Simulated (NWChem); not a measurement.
C2H9AlO; SMILES of its parts CO.[CH3][AlH2]

```xyz
13

Al     0.6973    -0.7847    -0.1598
H      1.0968    -0.3999    -1.6730
H      1.9135    -0.9432     0.8846
C     -0.9546    -1.8256     0.1107
H     -1.2589    -1.8696     1.1699
H     -0.8078    -2.8684    -0.2217
H     -1.8109    -1.4372    -0.4675
C     -0.4998     2.0062    -0.2915
O      0.2088     1.0584     0.4997
H     -0.8547     2.8345     0.3386
H     -1.3658     1.4826    -0.7144
H      0.1256     2.3861    -1.1136
H      0.9536     1.4647     0.9612
```
Atoms are numbered in this order, from 1.

All runs: NWChem. Pople sets run with spherical d functions. Structure relaxed at the PBE0/def2-SVP level.

Problem. Order these runs by computing time, cheapest first, and give rough ratios: PBE0/6-31+G*; PBE0/6-311++G**; PBE0/STO-3G.

Solution. PBE0/STO-3G (1), PBE0/6-31+G* (3), PBE0/6-311++G** (10). Ratios are rough, from one shared machine; the cheapest took around 5 core-seconds (rough). What differs between the cheapest and the dearest: highest occupied level (eV) -4.36 → -7.18; orbital gap (eV) 10.45 → 6.49; dipole (D) 4.84 → 4.83.
